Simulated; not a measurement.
Values are calculated unless marked as measured or tabulated.
Cr III, configuration [Ar] 3d4 (the NIST ground configuration).

Level of theory: scalar-relativistic Kohn-Sham, exchange-only LDA, spin-polarised, spherical densities, point nucleus; open shells are filled with parallel spins first (a radial shooting solver on a logarithmic mesh with Libxc functionals).

Energy parts (Ry):
part                   energy
total             -2091.72934
kinetic            2114.62424
electron-nucleus  -4969.33016
Hartree             851.39254
exchange            -88.41595

Orbitals (lengths in bohr, moments of r in powers of bohr; r(90%) holds 90 % of the orbital's charge):
| orbital | occ. | eigenvalue (Ry) | <r^2> | r(90%) | <r> |
|---|---|---|---|---|---|
| 1s up | 1 | -432.5328 | 0.005452 | 0.114 | 0.06367 |
| 1s down | 1 | -432.5339 | 0.005452 | 0.114 | 0.06367 |
| 2s up | 1 | -50.37010 | 0.1023 | 0.457 | 0.2942 |
| 2s down | 1 | -50.23834 | 0.1019 | 0.456 | 0.2937 |
| 2p up | 3 | -42.62089 | 0.08363 | 0.428 | 0.2606 |
| 2p down | 3 | -42.51927 | 0.08322 | 0.427 | 0.2600 |
| 3s up | 1 | -6.96608 | 0.9346 | 1.35 | 0.8996 |
| 3s down | 1 | -6.63031 | 0.9383 | 1.35 | 0.9012 |
| 3p up | 3 | -4.88279 | 1.081 | 1.48 | 0.9575 |
| 3p down | 3 | -4.55089 | 1.089 | 1.48 | 0.9607 |
| 3d up | 4 | -1.70393 | 1.924 | 2.10 | 1.223 |
| 3d down | 0 | -1.38529 | 2.088 | 2.19 | 1.265 |

The highest occupied level is 3d up at -23.183 eV. Spin moment in Bohr magnetons: 4. For comparison, the ionisation energy in NIST's Atomic Spectra Database is 30.96 eV (measured). In exact Kohn-Sham theory the highest level is minus the ionisation energy, but local and semilocal functionals leave it too shallow, through self-interaction and a potential that decays too fast; potentials with the right tail come closer. The density falls to 0.001 e/bohr^3 at r = 3.12 bohr.

Run time: the run behind this needed 0.13 s (wall time) on one thread of Arm Neoverse V2. The host was shared with other jobs.
